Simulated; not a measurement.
Geometry optimisation, RKS LDA/def2-SVP.

Input:

```yaml
crystal:
  periodic: [false, false, false]
  atoms:
    - { symbol: C, position_ang: [-0.55227, 1.21024, -0.26424] }
    - { symbol: S, position_ang: [0.9649, 0.65096, -0.1165] }
    - { symbol: B, position_ang: [0.68263, -1.21454, 0.26695] }
    - { symbol: F, position_ang: [-0.54106, -1.57063, 0.32107] }
    - { symbol: H, position_ang: [-0.70305, 2.26052, -0.48693] }
    - { symbol: H, position_ang: [-1.43789, 0.59384, -0.15381] }
    - { symbol: H, position_ang: [1.58674, -1.93039, 0.43346] }
total_charge: 1
basis:
  gaussian: { orbitals: def2-SVP }
hamiltonian:
  xc: lda
relax:
  f_tol: 0.015
  max_steps: 40
```

Launched with:

```bash
$ dft run input.yaml --threads 1 --pin off --max-ram 2048MiB --backend cpu --events-out ev --progress --plain --runs-dir out
```

**Question.** Where does it end, and by what steps?

**Answer.** The run converged. Limits of this set-up: the dipole of an ion depends on the origin. After 5 steps the energy has fallen by 0.072 eV; H6 moved furthest, 0.07 Å.

```json
{"step": "0", "energy less start (eV)": "0.0000", "largest force component (eV/Å)": "1.066", "accepted": "yes"}
{"step": "1", "energy less start (eV)": "-0.0642", "largest force component (eV/Å)": "0.288", "accepted": "yes"}
{"step": "2", "energy less start (eV)": "-0.0590", "largest force component (eV/Å)": "0.469", "accepted": "no"}
{"step": "3", "energy less start (eV)": "-0.0713", "largest force component (eV/Å)": "0.090", "accepted": "yes"}
{"step": "4", "energy less start (eV)": "-0.0678", "largest force component (eV/Å)": "0.373", "accepted": "no"}
{"step": "5", "energy less start (eV)": "-0.0716", "largest force component (eV/Å)": "0.003", "accepted": "yes"}
```

```xyz
7
Properties=species:S:1:pos:R:3
C -0.543 1.205 -0.263
S 0.985 0.664 -0.120
B 0.656 -1.213 0.267
F -0.585 -1.538 0.311
H -0.707 2.280 -0.492
H -1.420 0.532 -0.138
H 1.614 -1.930 0.435
```

Whether the end is a true minimum wasn't checked by a vibrational analysis.

Time of the run: 10 s on 1 thread of Arm Neoverse V1, with other jobs on the host, peak memory 0.13 GiB.
